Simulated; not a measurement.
Match the barriers

Saddle point of C6H15B, closed shell (C₃H₉B ([CH3][B]([CH3])[CH3]) + C₃H₆ (C=CC) → C₆H₁₅B ([CH3][B]([CH3])[CH2][CH]([CH3])[CH3]); bonds formed: B1–C5, C2–C6; bonds broken: B1–C2), PBE0-D4/def2-TZVP structure:

```xyz
22
angstrom
B -0.1383 -0.0483 -0.7453
C 1.1121 0.8940 0.2712
C 0.7396 -0.6611 -1.9365
C -1.1682 1.1397 -1.0476
C -0.8411 -1.2428 0.1434
C 0.1853 -0.7406 1.0086
C -0.1895 -0.1345 2.3247
H 0.6475 1.6730 0.8705
H 2.0191 0.5400 0.7601
H 1.4348 1.3362 -0.6729
H 0.0972 -1.1998 -2.6412
H 1.4971 -1.3752 -1.5918
H 1.2674 0.1132 -2.5063
H -0.6797 1.9983 -1.5234
H -1.6814 1.5140 -0.1547
H -1.9456 0.7837 -1.7321
H -0.6846 -2.2267 -0.2837
H -1.8645 -1.0361 0.4406
H 1.1013 -1.3208 1.0164
H -1.0273 0.5564 2.2114
H 0.6377 0.3854 2.8100
H -0.5190 -0.9481 2.9786
```

Computed with an electronic-structure code (basis: def2-TZVPP, with def2-QZVPP for the basis limit); correlated methods freeze the cores. Extrapolation: Hartree–Fock as exp(−7.88 √X), correlation as X^−2.97. Four methods, as single points on the PBE0-D4 structures, gave these electronic barriers from the start structure: 0.890, 1.013, 1.127, 2.139 eV.

(1) The methods were, in alphabetical order, CCSD(T), HF, PBE-D4, r2SCAN-D4. Which gave which? (A judgement: the text doesn't fix the answer.)

T1 diagnostic: at most 0.011.

## Answers

(1) The calculation gives: PBE-D4 0.890; r2SCAN-D4 1.013; CCSD(T) 1.127; HF 2.139 eV. For comparison, CCSD(T) at an estimated basis limit (MP2 extrapolated from triple and quadruple zeta, plus CCSD(T) − MP2 in triple zeta) gives 1.146 eV.

Labels in which every atom is bracketed show which atoms are joined, not bond orders.

For scale, one of the runs: CCSD(T)/def2-TZVPP, 427 basis functions, launched by `dft run in.yaml --threads 4 --pin off --events-out ev --progress --plain --max-ram 66560MiB --backend cuda --devices 0, --max-vram 37GiB`. Time: 37 s of wall clock on 4 CPU threads of an AMD EPYC 7R13 and a share of one NVIDIA H100; the host was shared. Peak host memory: 0.89 GiB.
